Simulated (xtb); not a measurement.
C₃H₆BNO, SMILES N1CB(C)OC=1. All values are semi-empirical tight-binding results from xtb (GFN2-xTB unless named), good for trends rather than for accurate numbers. Coordinates come from a GFN2-xTB optimisation. This is a generated structure with no PubChem entry under its InChIKey; it may be hypothetical. Other conformers were not sampled.

Optimised geometry:

```xyz
12

C     -2.2478    -0.0578    -0.3077
B     -0.6935    -0.0026    -0.0843
C      0.1918     0.5406     1.1380
N      1.5418     0.2559     0.6775
C      1.4553    -0.2797    -0.4553
O      0.2171    -0.4761    -0.9895
H     -2.5061    -0.2823    -1.3386
H     -2.7322     0.8744    -0.0289
H     -2.6899    -0.8338     0.3150
H      0.0488     0.0421     2.0995
H      0.1236     1.6119     1.3428
H      2.2978    -0.6002    -1.0450
```

Estimate the properties. (Estimate from the structure and the level; the computed values follow.)


```
Property                                               Value
---------------------------------------------  -------------
orbital gap                                          3.96 eV
dipole moment                                         1.62 D
zero-point energy                              57.7 kcal/mol
G − E(el) at 298.15 K (modified RRHO)          39.0 kcal/mol
static polarisability (D4 model)                  56.5 bohr³
solvation energy, GFN2-xTB/ALPB(water)         -3.0 kcal/mol
solvation energy, GFN2-xTB/ALPB(acetonitrile)  -5.3 kcal/mol
```

Computed IR lines (harmonic; lines under 4 % of the strongest left out, lines within 3 cm⁻¹ merged):
ν (cm⁻¹): 333 (w), 518 (m), 844 (w), 866 (w), 874 (m), 893 (s), 1017 (m), 1047 (vs), 1085 (w), 1108 (s), 1187 (s), 1219 (vs), 1263 (vs), 1388 (m), 1406 (w), 1679 (vs), 2948 (w), 2975 (w), 3018 (m), 3042 (m), 3052 (w), 3114 (m) (against the strongest line: vs over 80 %, s over 45 %, m over 15 %, w over 4 %, vw less)

Computed atomic charges and the Wiberg bond orders between heavy atoms:
charges (e) C1 -0.20, B2 0.34, C3 -0.08, N4 -0.27, C5 0.19, O6 -0.31, H7 0.05, H8 0.05, H9 0.05, H10 0.06, H11 0.06, H12 0.05. Bond orders C1–B2 1.03, B2–C3 0.99, C3–N4 1.02, N4–C5 1.85, B2–O6 1.16, C5–O6 1.05.
